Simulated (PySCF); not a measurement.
**Radial density of Fm⁸⁰⁺ (fermium, charge +80)**

M06-L, [Ar] 3d2, high-spin 3F determinant. Computed with PySCF 2.14 in an even-tempered Gaussian basis (16 s from 30 bohr⁻², ratio 2.5; 10 p from 38 bohr⁻², ratio 2.5; 7 d from 38 bohr⁻², ratio 2.5; 4 f from 130 bohr⁻², ratio 2.7; 3 g from 200 bohr⁻², ratio 2.7), with the non-relativistic Hamiltonian (point nucleus).

```
r (bohr)  4πr²ρ (e/bohr)  4πr²(ρα − ρβ)
0.000242          0.5074         0.0000
0.000408           1.389        -0.0001
0.000686           3.717        -0.0002
 0.00115           9.579        -0.0004
 0.00194           23.16        -0.0010
 0.00326           50.35        -0.0022
 0.00549           91.69        -0.0036
 0.00923           126.2        -0.0009
  0.0155           123.7         0.0458
  0.0261           130.6         0.5471
  0.0439           167.8         4.0393
  0.0739           94.97        14.6902
   0.124           93.28        16.2640
   0.209           24.30         2.4826
   0.352          0.2759         0.0243
```

A non-relativistic calculation at this Z misses sizeable relativistic shifts. Spin-orbit coupling is strong in this species (close to jj coupling), so the high-spin LS determinant is a model state, not a physical level.

Task: Where is the radial spin density 4πr²(ρα − ρβ) most negative, and why is it negative at all?

Result: Around r = 0.00549 bohr, down to -0.0036 e/bohr: exchange with the open shell polarises the paired shells in an unrestricted calculation.
